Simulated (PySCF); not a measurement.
C2H6N (SMILES C[N]C), doublet, geometry from GFN2-xTB.

PySCF was given this input:
```python
from pyscf import gto, scf, mp

mol = gto.Mole()
mol.atom = '''
    C     0.12936779   -0.11365059    1.20176362
    N    -0.39953071    0.38942084    0.00432159
    C     0.10466808   -0.11229034   -1.20429388
    H     0.93535043   -0.85304352    1.07891682
    H     0.49378434    0.72633522    1.80629429
    H    -0.68484703   -0.56108736    1.78673618
    H     0.91299422   -0.85181233   -1.09885508
    H     0.45660711    0.72838261   -1.81522825
    H    -0.72138930   -0.55907494   -1.77293355
'''
mol.basis = '6-31g*'
mol.spin = 1
mol.verbose = 4
mol.build()

mf = scf.UHF(mol)
mf.kernel()

pt = mp.MP2(mf, frozen=3)
pt.kernel()
print('E(MP2) = %.10f' % pt.e_tot)
mf.analyze()
```

Task: What does this run give for the number of basis functions, MP2 correlation energy, total energy, SCF-reference dipole moment, SCF-reference HOMO energy?

Result: 
The number of basis functions comes out as 54, the MP2 correlation energy is -0.3879 Eh and the total energy is -134.0092 Eh. The SCF-reference dipole moment comes out as 1.46 D and the SCF-reference HOMO energy is -10.45 eV.

These values belong to the state on which the SCF converged, which isn't shown to be the lowest.
